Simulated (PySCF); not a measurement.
Cl$_{4}$Se, charge +2, singlet, geometry from GFN2-xTB of the parent state (a state made from the parent by changing its charge); CAMB3LYP/STO-3G run with PySCF.

PySCF was given this input:
```python
from pyscf import gto, scf, dft

mol = gto.M(
    atom='''
Se   -0.003007    0.004701    0.442483
Cl    1.061722   -1.326566   -0.820968
Cl    1.812304    1.458836    0.396540
Cl   -1.050276    1.308670   -0.863321
Cl   -1.817736   -1.450343    0.402783
''',
    basis='sto-3g',
    charge=2,
    spin=0,
    verbose=4,
)

mf = dft.RKS(mol)
mf.xc = 'camb3lyp'
mf.kernel()
```

The log (banner, timings and long lists left out):

```
PySCF version 2.14.0

[INPUT] verbose = 4
[INPUT] num. atoms = 5
[INPUT] num. electrons = 100
[INPUT] charge = 2
[INPUT] spin (= nelec alpha-beta = 2S) = 0
[INPUT] symmetry False subgroup None
[INPUT] Mole.unit = angstrom
[INPUT] Symbol           X                Y                Z      unit          X                Y                Z       unit  Magmom
[INPUT]  1 Se    -0.003007000000   0.004701000000   0.442483000000 AA   -0.005682406457   0.008883602512   0.836171684776 Bohr   0.0
[INPUT]  2 Cl     1.061722000000  -1.326566000000  -0.820968000000 AA    2.006363800425  -2.506846426160  -1.551404677032 Bohr   0.0
[INPUT]  3 Cl     1.812304000000   1.458836000000   0.396540000000 AA    3.424758214454   2.756800500656   0.749351997435 Bohr   0.0
[INPUT]  4 Cl    -1.050276000000   1.308670000000  -0.863321000000 AA   -1.984733995204   2.473027887435  -1.631440247586 Bohr   0.0
[INPUT]  5 Cl    -1.817736000000  -1.450343000000   0.402783000000 AA   -3.435023206762  -2.740751056680   0.761149557631 Bohr   0.0

nuclear repulsion = 824.779331769026
number of shells = 28
number of NR pGTOs = 162
number of NR cGTOs = 54
basis = sto-3g
ecp = {}

******** <class 'pyscf.dft.rks.RKS'> ********
method = RKS
initial guess = minao
damping factor = 0
level_shift factor = 0
DIIS = <class 'pyscf.scf.diis.CDIIS'>
diis_start_cycle = 1
diis_space = 8
diis_damp = 0
SCF conv_tol = 1e-09
SCF conv_tol_grad = None
SCF max_cycles = 50
direct_scf = True
direct_scf_tol = 1e-13
XC library pyscf.dft.libxc version 7.1.2
    S. Lehtola, C. Steigemann, M. J. T. Oliveira, and M. A. L. Marques,  SoftwareX 7, 1–5 (2018)
XC functionals = camb3lyp
    T. Yanai, D. P. Tew, and N. C. Handy,  Chem. Phys. Lett. 393, 51 (2004)
radial grids:
    Treutler-Ahlrichs [JCP 102, 346 (1995); DOI:10.1063/1.469408] (M4) radial grids

becke partition: Becke, JCP 88, 2547 (1988); DOI:10.1063/1.454033
pruning grids: <function nwchem_prune>
grids dens level: 3
symmetrized grids: False
atomic radii adjust function: <function treutler_atomic_radii_adjust>
small_rho_cutoff = 0
Set gradient conv threshold to 3.16228e-05
Initial guess from minao.
tot grids = 95944
init E= -4191.73627667931
  HOMO = -0.569718910088387  LUMO = -0.53761781142697  gap/eV = 0.87352
cycle= 1 E= -4194.53694386159  delta_E= -2.8  |g|= 0.457  |ddm|= 3.63
  HOMO = -0.793384815032278  LUMO = -0.685571871772808  gap/eV = 2.93374
cycle= 2 E= -4194.54582928706  delta_E= -0.00889  |g|= 0.43  |ddm|= 1.86
  HOMO = -0.800738396183676  LUMO = -0.652808138644266  gap/eV = 4.02539
cycle= 3 E= -4194.6398597263  delta_E= -0.094  |g|= 0.0229  |ddm|= 0.945
  HOMO = -0.798893222012599  LUMO = -0.654545589646885  gap/eV = 3.92790
cycle= 4 E= -4194.64019800142  delta_E= -0.000338  |g|= 0.00537  |ddm|= 0.0778
  HOMO = -0.79904575999584  LUMO = -0.653081538302675  gap/eV = 3.97189
cycle= 5 E= -4194.64023581121  delta_E= -3.78e-05  |g|= 0.00214  |ddm|= 0.029
  HOMO = -0.799130745664762  LUMO = -0.653290169180153  gap/eV = 3.96852
cycle= 6 E= -4194.64024929807  delta_E= -1.35e-05  |g|= 0.000719  |ddm|= 0.0203
  HOMO = -0.799119142184818  LUMO = -0.653337462930011  gap/eV = 3.96692
cycle= 7 E= -4194.64025276102  delta_E= -3.46e-06  |g|= 0.000375  |ddm|= 0.012
  HOMO = -0.799140960416095  LUMO = -0.65338859154681  gap/eV = 3.96612
cycle= 8 E= -4194.64025401303  delta_E= -1.25e-06  |g|= 0.00012  |ddm|= 0.0107
  HOMO = -0.799141690062221  LUMO = -0.653376206622129  gap/eV = 3.96648
cycle= 9 E= -4194.64025408975  delta_E= -7.67e-08  |g|= 3.03e-05  |ddm|= 0.00261
  HOMO = -0.799142275205603  LUMO = -0.653368507487165  gap/eV = 3.96671
cycle= 10 E= -4194.64025409267  delta_E= -2.91e-09  |g|= 3.04e-06  |ddm|= 0.000491
  HOMO = -0.799142523012651  LUMO = -0.65336833529854  gap/eV = 3.96672
cycle= 11 E= -4194.64025409267  delta_E= -3.64e-12  |g|= 1.5e-06  |ddm|= 2.79e-05
  HOMO = -0.799142516013478  LUMO = -0.65336832052309  gap/eV = 3.96672
Extra cycle  E= -4194.64025409268  delta_E= -6.37e-12  |g|= 1.47e-06  |ddm|= 1.02e-05
converged SCF energy = -4194.64025409268
```
